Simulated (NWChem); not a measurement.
Everything below was run with NWChem. System: C2H2Cl2, charge 1, spin multiplicity 2, at the geometry of a parent with another charge or spin, in a state set for the comparison that need not be this species' ground state. Its SCF solution wasn't tested for a lower state. Level: UPBE/def2-TZVP.

Input file:

```
start mol
memory heap 200 mb stack 900 mb global 1100 mb
charge 1
geometry units angstroms nocenter noautoz
  Cl    -2.135063    -0.353957     0.000000
  C     -0.556591     0.367791     0.000000
  C      0.556591    -0.367791     0.000000
  Cl     2.135063     0.353957     0.000000
  H     -0.551022     1.459571     0.000000
  H      0.551022    -1.459571     0.000000
  symmetry group C2h
end
basis spherical
  * library def2-tzvp
end
dft
  xc xpbe96 cpbe96
  odft
  mult 2
  semidirect memsize 60000000 filesize 0
  iterations 100
end
task dft energy
```

NWChem printed:

```
             Northwest Computational Chemistry Package (NWChem) 7.3.0
             --------------------------------------------------------

                                NWChem Input Module
                                -------------------

 Scaling coordinates for geometry "geometry" by  1.889725989
 (inverse scale =  0.529177249)

 Turning off AUTOSYM since
 SYMMETRY directive was detected!

                             Geometry "geometry" -> ""
                             -------------------------

 Output coordinates in angstroms (scale by  1.889725989 to convert to a.u.)

  No.       Tag          Charge          X              Y              Z
 ---- ---------------- ---------- -------------- -------------- --------------
    1 Cl                  17.0000    -2.13506300    -0.35395700     0.00000000
    2 C                    6.0000    -0.55659100     0.36779100     0.00000000
    3 C                    6.0000     0.55659100    -0.36779100     0.00000000
    4 Cl                  17.0000     2.13506300     0.35395700     0.00000000
    5 H                    1.0000    -0.55102200     1.45957100     0.00000000
    6 H                    1.0000     0.55102200    -1.45957100     0.00000000

 Effective nuclear repulsion energy (a.u.)     174.5362518093

            Nuclear Dipole moment (a.u.)
            ----------------------------
        X                 Y               Z
 ---------------- ---------------- ----------------
     0.0000000000     0.0000000000     0.0000000000

      Symmetry information
      --------------------

 Group name             C2h
 Group number             21
 Group order               4
 No. of unique centers     3

      Symmetry unique atoms

     1    2    5


 Summary of "ao basis" -> "" (spherical)
 ------------------------------------------------------------------------------
       Tag                 Description            Shells   Functions and Types
 ---------------- ------------------------------  ------  ---------------------
 *                         def2-tzvp                  on all atoms

  pbe96 is a nonlocal functional; adding pw91lda local functional.

                                 NWChem DFT Module
                                 -----------------

 Summary of "ao basis" -> "ao basis" (spherical)
 ------------------------------------------------------------------------------
       Tag                 Description            Shells   Functions and Types
 ---------------- ------------------------------  ------  ---------------------
 Cl                        def2-tzvp                13       37   5s5p2d1f
 C                         def2-tzvp                11       31   5s3p2d1f
 H                         def2-tzvp                 4        6   3s1p

 Summary of "ao basis" -> "ao basis" (spherical)
 ------------------------------------------------------------------------------
       Tag                 Description            Shells   Functions and Types
 ---------------- ------------------------------  ------  ---------------------
 Cl                        def2-tzvp                13       37   5s5p2d1f
 C                         def2-tzvp                11       31   5s3p2d1f
 H                         def2-tzvp                 4        6   3s1p

      Symmetry analysis of basis
      --------------------------

        ag         51
        au         23
        bg         23
        bu         51

            General Information
            -------------------
          SCF calculation type: DFT
          Wavefunction type:  spin polarized.
          No. of atoms     :     6
          No. of electrons :    47
           Alpha electrons :    24
            Beta electrons :    23
          Charge           :     1
          Spin multiplicity:     2
          Use of symmetry is: on ; symmetry adaption is: on
          Maximum number of iterations: 100
          AO basis - number of functions:   148
                     number of shells:    56
          Convergence on energy requested:  1.00D-06
          Convergence on density requested:  1.00D-05
          Convergence on gradient requested:  5.00D-04

              XC Information
              --------------
          PerdewBurkeErnzerhof Exchange Functional  1.000
            Perdew 1991 LDA Correlation Functional  1.000 local
           PerdewBurkeErnz. Correlation Functional  1.000 non-local

             Grid Information
             ----------------
          Grid used for XC integration:  medium
          Radial quadrature: Mura-Knowles
          Angular quadrature: Lebedev.
          Tag              B.-S. Rad. Rad. Pts. Rad. Cut. Ang. Pts.
          ---              ---------- --------- --------- ---------
          Cl                  1.00       88          11.0       590
          C                   0.70       49           9.0       434
          H                   0.35       45          10.0       434
          Grid pruning is: on
          Number of quadrature shells:   182
          Spatial weights used:  Erf1

          Convergence Information
          -----------------------
          Convergence aids based upon iterative change in
          total energy or number of iterations.
          Levelshifting, if invoked, occurs when the
          HOMO/LUMO gap drops below (HL_TOL):  1.00D-02
          DIIS, if invoked, will attempt to extrapolate
          using up to (NFOCK): 10 stored Fock matrices.

                    Damping( 0%)  Levelshifting(0.5)       DIIS
                  --------------- ------------------- ---------------
          dE  on:    start            ASAP                start
[...]
 Vector   26  Occ=0.000000D+00  E=-2.773119D-01  Symmetry=bu
              MO Center=  1.6D-13,  1.9D-14,  2.6D-16, r^2= 4.8D+00
   Bfn.  Coefficient  Atom+Function         Bfn.  Coefficient  Atom+Function
  ----- ------------  ---------------      ----- ------------  ---------------
    41      0.464849  2 C  s                 72     -0.464849  3 C  s
    18     -0.346556  1 Cl px               117     -0.346556  4 Cl px
    15     -0.308797  1 Cl px               114     -0.308797  4 Cl px
     5     -0.289305  1 Cl s                104      0.289305  4 Cl s
    47     -0.182055  2 C  py                78     -0.182055  3 C  py

 Vector   27  Occ=0.000000D+00  E=-2.195217D-01  Symmetry=ag
              MO Center= -1.4D-13, -1.5D-14, -3.0D-16, r^2= 4.9D+00
   Bfn.  Coefficient  Atom+Function         Bfn.  Coefficient  Atom+Function
  ----- ------------  ---------------      ----- ------------  ---------------
   139      0.760535  5 H  s                145      0.760535  6 H  s
    42     -0.554208  2 C  s                 73     -0.554208  3 C  s
    41     -0.464429  2 C  s                 72     -0.464429  3 C  s
    50     -0.443671  2 C  py                81      0.443671  3 C  py
    18      0.269315  1 Cl px               117     -0.269315  4 Cl px

                     DFT Final Beta Molecular Orbital Analysis
                     -----------------------------------------

 Vector   21  Occ=1.000000D+00  E=-5.420985D-01  Symmetry=bg
              MO Center= -3.5D-14, -3.7D-15, -3.1D-15, r^2= 5.2D+00
   Bfn.  Coefficient  Atom+Function         Bfn.  Coefficient  Atom+Function
  ----- ------------  ---------------      ----- ------------  ---------------
    17      0.384465  1 Cl pz               116     -0.384465  4 Cl pz
    20      0.196753  1 Cl pz               119     -0.196753  4 Cl pz
    14      0.177584  1 Cl pz               113     -0.177584  4 Cl pz
     8     -0.146794  1 Cl pz               107      0.146794  4 Cl pz
    45      0.083316  2 C  pz                76     -0.083316  3 C  pz

 Vector   22  Occ=1.000000D+00  E=-5.169851D-01  Symmetry=bu
              MO Center=  3.9D-13,  5.2D-14,  3.5D-16, r^2= 5.5D+00
   Bfn.  Coefficient  Atom+Function         Bfn.  Coefficient  Atom+Function
  ----- ------------  ---------------      ----- ------------  ---------------
    16      0.382375  1 Cl py               115      0.382375  4 Cl py
    19      0.206417  1 Cl py               118      0.206417  4 Cl py
    13      0.178850  1 Cl py               112      0.178850  4 Cl py
     7     -0.145693  1 Cl py               106     -0.145693  4 Cl py
    15     -0.125944  1 Cl px               114     -0.125944  4 Cl px

 Vector   23  Occ=1.000000D+00  E=-5.128987D-01  Symmetry=ag
              MO Center= -3.9D-13, -5.2D-14,  5.9D-18, r^2= 5.3D+00
   Bfn.  Coefficient  Atom+Function         Bfn.  Coefficient  Atom+Function
  ----- ------------  ---------------      ----- ------------  ---------------
    16      0.346794  1 Cl py               115     -0.346794  4 Cl py
    19      0.191525  1 Cl py               118     -0.191525  4 Cl py
    15     -0.172037  1 Cl px               114      0.172037  4 Cl px
    13      0.162901  1 Cl py               112     -0.162901  4 Cl py
     7     -0.132369  1 Cl py               106      0.132369  4 Cl py

 Vector   24  Occ=0.000000D+00  E=-4.584350D-01  Symmetry=au
              MO Center=  1.1D-15, -8.2D-16,  1.4D-15, r^2= 3.9D+00
   Bfn.  Coefficient  Atom+Function         Bfn.  Coefficient  Atom+Function
  ----- ------------  ---------------      ----- ------------  ---------------
    17      0.317462  1 Cl pz               116      0.317462  4 Cl pz
    45     -0.230877  2 C  pz                76     -0.230877  3 C  pz
    48     -0.209421  2 C  pz                79     -0.209421  3 C  pz
    20      0.204900  1 Cl pz               119      0.204900  4 Cl pz
    14      0.152044  1 Cl pz               113      0.152044  4 Cl pz

 Vector   25  Occ=0.000000D+00  E=-2.897155D-01  Symmetry=bg
              MO Center=  1.5D-14,  8.6D-15, -2.3D-15, r^2= 2.6D+00
   Bfn.  Coefficient  Atom+Function         Bfn.  Coefficient  Atom+Function
  ----- ------------  ---------------      ----- ------------  ---------------
    51      0.430844  2 C  pz                82     -0.430844  3 C  pz
    45      0.332218  2 C  pz                76     -0.332218  3 C  pz
    48      0.322282  2 C  pz                79     -0.322282  3 C  pz
    20     -0.193678  1 Cl pz               119      0.193678  4 Cl pz
    17     -0.132904  1 Cl pz               116      0.132904  4 Cl pz

 Vector   26  Occ=0.000000D+00  E=-2.699075D-01  Symmetry=bu
              MO Center=  1.5D-13,  1.9D-14,  1.9D-16, r^2= 4.7D+00
   Bfn.  Coefficient  Atom+Function         Bfn.  Coefficient  Atom+Function
  ----- ------------  ---------------      ----- ------------  ---------------
    41      0.467113  2 C  s                 72     -0.467113  3 C  s
    18     -0.351347  1 Cl px               117     -0.351347  4 Cl px
    15     -0.307903  1 Cl px               114     -0.307903  4 Cl px
     5     -0.301118  1 Cl s                104      0.301118  4 Cl s
    47     -0.185439  2 C  py                78     -0.185439  3 C  py

   alpha - beta orbital overlaps
   -----------------------------

   alpha      1      2      3      4      5      6      7      8      9     10
    beta      1      2      3      4      5      6      7      8      9     10
 overlap   1.000  1.000  1.000  1.000  1.000  1.000  1.000  1.000  1.000  1.000

   alpha     11     12     13     14     15     16     17     18     19     20
    beta     11     12     13     14     15     16     17     18     20     19
 overlap   1.000  1.000  1.000  1.000  1.000  1.000  1.000  1.000  0.999  1.000

   alpha     21     22     23     24     25     26     27     28     29     30
    beta     21     22     23     24     25     26     27     28     29     30
 overlap   1.000  1.000  1.000  0.999  0.999  1.000  1.000  1.000  0.999  1.000

   alpha     31     32     33     34     35     36     37     38     39     40
    beta     31     33     32     34     35     36     37     38     39     40
 overlap   0.998  1.000  0.998  0.999  0.999  0.999  0.999  0.999  0.999  0.999

   alpha     41     42     43     44     45     46     47     48     49     50
    beta     41     43     42     44     45     46     47     49     48     50
 overlap   0.983  1.000  0.984  0.997  0.998  1.000  0.962  0.961  0.999  1.000

   alpha     51     52     53     54     55     56     57     58     59     60
    beta     51     52     53     54     55     56     57     58     59     60
 overlap   1.000  0.997  0.997  1.000  1.000  1.000  0.999  1.000  0.999  0.999

   alpha     61     62     63     64     65     66     67     68     69     70
    beta     61     63     62     64     65     66     67     68     69     70
 overlap   0.999  1.000  0.999  1.000  0.998  1.000  0.999  1.000  1.000  1.000

   alpha     71     72     73     74     75     76     77     78     79     80
    beta     72     71     74     73     75     76     77     78     79     80
 overlap   0.999  1.000  1.000  1.000  0.998  1.000  0.997  0.999  0.998  1.000

   alpha     81     82     83     84     85     86     87     88     89     90
    beta     81     83     82     84     85     86     87     88     89     90
 overlap   0.998  0.993  0.999  0.991  0.998  0.992  1.000  0.999  0.996  0.999

   alpha     91     92     93     94     95     96     97     98     99    100
    beta     91     92     93     95     94     96     98     97    100     99
 overlap   1.000  0.999  0.997  0.999  0.999  0.998  0.999  0.999  1.000  0.997

   alpha    101    102    103    104    105    106    107    108    109    110
    beta    101    102    103    104    105    106    107    108    109    110
 overlap   0.999  0.997  1.000  1.000  0.999  1.000  1.000  1.000  1.000  0.999

   alpha    111    112    113    114    115    116    117    118    119    120
    beta    111    112    113    114    115    116    117    118    119    120
 overlap   1.000  1.000  0.994  0.994  1.000  0.999  1.000  1.000  1.000  1.000

   alpha    121    122    123    124    125    126    127    128    129    130
    beta    121    122    123    124    125    126    127    128    129    130
 overlap   1.000  0.999  1.000  0.998  1.000  1.000  1.000  0.998  0.998  1.000

   alpha    131    132    133    134    135    136    137    138    139    140
    beta    131    132    133    134    135    136    137    138    139    140
 overlap   1.000  1.000  1.000  1.000  1.000  1.000  1.000  1.000  1.000  1.000

   alpha    141    142    143    144    145    146    147    148
    beta    141    142    143    144    145    146    147    148
 overlap   1.000  1.000  1.000  1.000  1.000  1.000  1.000  1.000

     --------------------------
     Expectation value of S2:
     --------------------------
      <S2> =      0.7514 (Exact =     0.7500)

 center of mass
 --------------
 x =   0.00000000 y =   0.00000000 z =   0.00000000

 moments of inertia (a.u.)
 ------------------
          58.218004363689        -165.408968123254           0.000000000000
        -165.408968123254        1167.229631909787           0.000000000000
           0.000000000000           0.000000000000        1225.447636273476

     Multipole analysis of the density
     ---------------------------------

     L   x y z        total         alpha         beta         nuclear
     -   - - -        -----         -----         ----         -------
     0   0 0 0      1.000000    -24.000000    -23.000000     48.000000

     1   1 0 0     -0.000000     -0.000000     -0.000000      0.000000
     1   0 1 0     -0.000000     -0.000000      0.000000      0.000000
     1   0 0 1      0.000000     -0.000000      0.000000      0.000000

     2   2 0 0    -13.611454   -296.641640   -285.888817    568.919002
     2   1 1 0      1.210993    -38.798418    -37.230837     77.240248
     2   1 0 1      0.000000     -0.000000      0.000000      0.000000
     2   0 2 0    -22.051267    -29.617566    -28.657315     36.223614
     2   0 1 1      0.000000      0.000000      0.000000      0.000000
     2   0 0 2    -25.167887    -13.583544    -11.584343      0.000000

 Task  times  cpu:        4.3s     wall:        4.3s

 Total times  cpu:        4.3s     wall:        4.3s
```
